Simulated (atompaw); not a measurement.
## Building the PAW (atompaw) potential for rubidium (Rb) (PBE, scalar-relativistic).

atompaw 4.2.0.5 was run on this input:

```
Rb 37
GGA-PBE scalarrelativistic loggrid 1500 logderivrange -2 5 176
5 5 3 0 0 0
5 0 0.75
5 1 0.25
0 0 0
c
c
c
c
v
c
c
c
v
c
2
3.00 2.95 2.35 1.85
y
3.65
n
y
1.8
n
y
0.05
n
custom rrkj gramschmidtortho besselshape
3 0.5 troulliermartins
3.00
3.00
3.00
3.00
3.00
PWSCFOUT
UPFDX 0.0125d0 UPFXMIN -7.d0 UPFZMESH 37.d0
END
```

Command:

```bash
atompaw < Rb.input > Rb.log
```

Resulting log (summary file):

```
[... start of the log left out ...]
 Total energy
   Total                    :    -5962.36556228431618
   Valence                  :     -201.34568970883174

 PAW parameters:
       lmax =            2
         rc =    3.0189097798749014
        irc =         1115
   rc_shape =    2.9679479326870677
    rc_vloc =    2.3585125271907943
    rc_core =    1.8583210637245839
   Vloc: Norm-conserving Troullier-Martins with l= 3;e=   5.0000E-01
   Projector type: RRKJ pseudization + Gram-Schmidt ortho.
   Bessel compensation charge shape zeroed at   2.9679E+00

 Number of basis functions     5
 No.   n  nodes  l      Energy         Cp coeff         Occ
  1    5    4    0   -0.1777298E+00  0.1000000E+01  0.7500000E+00
  2  999    5    0    0.3650000E+01  0.8475859E+00  0.0000000E+00
  3    5    3    1   -0.6745261E-01  0.1000000E+01  0.2500000E+00
  4  999    4    1    0.1800000E+01  0.7032981E+00  0.0000000E+00
  5  999    1    2    0.5000000E-01  0.1000000E+01  0.0000000E+00

 Eigenvalues of overlap operator (in the basis of projectors):
    1       -1.04680714E+00
    2       -2.62852711E-02
    3        4.80630818E-01
    4        2.88766300E+01
    5        2.19705335E+03

The overlap operator has at least one negative eigenvalue!
It might be not positive definite...
Program is stopping.
This probably means that your projectors are too similar
or that your PAW basis is incomplete.
Advice: try to change your input parameters (f.i. : reference energies).
```

The run stopped because the overlap operator built from these waves and projectors is not positive definite.

The run took about 4.7 s on one core of a shared server CPU.
